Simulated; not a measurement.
C3H6Cl, charge +1, triplet, geometry from GFN2-xTB of the parent state (a state made from the parent by changing its charge; the spin is typed, not shown lowest); the program with B3LYP/3-21G.

Here is a job for the program.
Input:
```yaml
crystal:
  periodic: [false, false, false]
  atoms:
    - {symbol: C, position_ang: [-1.07175812, 0.22592028, -1.22993607]}
    - {symbol: C, position_ang: [0.05452937, 0.08696644, -0.32398934]}
    - {symbol: C, position_ang: [1.41248998, 0.31471623, -0.78567211]}
    - {symbol: Cl, position_ang: [-0.21158326, -0.33507559, 1.24940613]}
    - {symbol: H, position_ang: [-1.38008408, 1.28080775, -1.23721118]}
    - {symbol: H, position_ang: [-0.79585246, -0.00096702, -2.26031663]}
    - {symbol: H, position_ang: [-1.94708572, -0.34181909, -0.91872643]}
    - {symbol: H, position_ang: [1.80922614, -0.63456906, -1.17219178]}
    - {symbol: H, position_ang: [2.09125907, 0.61704149, 0.01054638]}
    - {symbol: H, position_ang: [1.44788511, 1.01017346, -1.62441962]}
basis:
  gaussian:
    orbitals: 3-21G.json
hamiltonian:
  xc: b3lyp
total_charge: 1
magnetization: {spin_polarized: true, initial_magnetization: 2}
```
The basis file holds 3-21G in the JSON format of the Basis Set Exchange.

### Question
What does the program print? Leave out banner, timings and long lists.

### Answer

```
Functional definition: B3LYP
644 factors; integrals over basis functions are off by at most 1.0e-3 eV
mean field evaluation 1: about -15629.2292 eV, gradient 5.0e1 eV
mean field evaluation 2: about -15614.2351 eV, gradient 6.8e1 eV
mean field evaluation 4: about -15641.1673 eV, gradient 3.6e0 eV
mean field evaluation 8: about -15641.2698 eV, gradient 4.7e-2 eV
mean field evaluation 16: about -15641.2699 eV, gradient 6.3e-4 eV
mean field evaluation 32: about -15641.1151 eV, gradient 2.2e0 eV
mean field -15641.26993333 eV, -574.8060680162 hartree, gradient 1.5e-5 eV, S^2 2.003423; 6 other end points of the search recorded, 0 dependent functions left out
reference -15641.27014601 eV, -574.8060758320 hartree; 21, 19 occupied and 31, 33 virtual orbitals, 644 factors
Total energy: -15641.27014601 eV, -574.8060758320 hartree
```
